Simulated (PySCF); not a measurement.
The vertical singlet excitations below were computed for one of the candidates. Computed with TDDFT PBE0/def2-SVPD, vertical, gas phase, core orbitals frozen in the response in PySCF 2.14.0, density-fitted response routines. Geometries: GFN2-xTB, one conformer each.

```tsv
state	E (eV)	f	main configurations (H = HOMO, L = LUMO)
S1	6.44	0.0024	H→L+1 (60%), H-1→L+1 (11%), H→L (10%)
S2	6.55	0.017	H-1→L+1 (32%), H→L+2 (28%), H→L (18%)
S3	6.67	0.116	H→L (48%), H-1→L+1 (17%), H→L+1 (10%)
S4	6.76	0.0073	H→L+2 (34%), H-1→L (24%), H-1→L+1 (14%)
S5	6.84	0.061	H-1→L (48%), H→L (12%), H→L+1 (11%)
S6	6.89	0.0054	H-1→L+2 (66%), H-1→L+3 (9%), H-1→L+1 (9%)
S7	7.17	0.0037	H→L+3 (72%)
S8	7.34	0.164	H-1→L+3 (66%), H→L+5 (10%)
```

Triplets computed (Tamm–Dancoff): 4.41, 6.18, 6.39 eV.

Question: Which structure fits? All have the formula C5H10O2Si.
A. `C=CCO[Si@H](C)C=O`
B. `C=CO[C@H]1CCO[SiH2]1`
C. `C[Si@@H](C=O)OC1CC1`
D. `C=CO[Si@H]1CCOC1`

Answer: D. Its S1, at 6.44 eV, is the highest among the candidates; the nearest of the others has S1 at 5.96 eV. S1 is HOMO→LUMO+1 (60%), HOMO-1→LUMO+1 (11%), HOMO→LUMO (10%). Löwdin shares by element: HOMO carbon 36% or more, oxygen 33% (atoms not listed hold the other 30%); LUMO carbon 57% or more, oxygen 9% or more, hydrogen 7% or more (atoms not listed hold the other 28%). At the same level the other candidates give, for their lowest levels:
- `C[Si@@H](C=O)OC1CC1`: 3.16 eV (f 0.001); 4.86 eV (f 0.003); 5.71 eV (f 0.004); 6.19 eV (f 0.001); 6.54 eV (f 0.034); T1 2.43 eV; HOMO -6.86, LUMO -1.57 eV
- `C=CCO[Si@H](C)C=O`: 3.13 eV (f 0.001); 5.12 eV (f 0.001); 5.90 eV (f 0.020); 6.08 eV (f 0.002); 6.37 eV (f 0.028); T1 2.40 eV; HOMO -6.84, LUMO -1.55 eV
- `C=CO[C@H]1CCO[SiH2]1`: 5.96 eV (f 0.043); 6.28 eV (f 0.024); 6.70 eV (f 0.139); 6.81 eV (f 0.004); 6.91 eV (f 0.006); T1 4.49 eV; HOMO -6.77, LUMO 0.27 eV

Cost: 4 timed runs behind this (TDDFT PBE0/def2-SVPD; inputs of 18 atoms) took 1.8 to 2.1 min of wall time each, on one thread of Arm Neoverse N1. The hosts were shared with other jobs, which can slow a run.
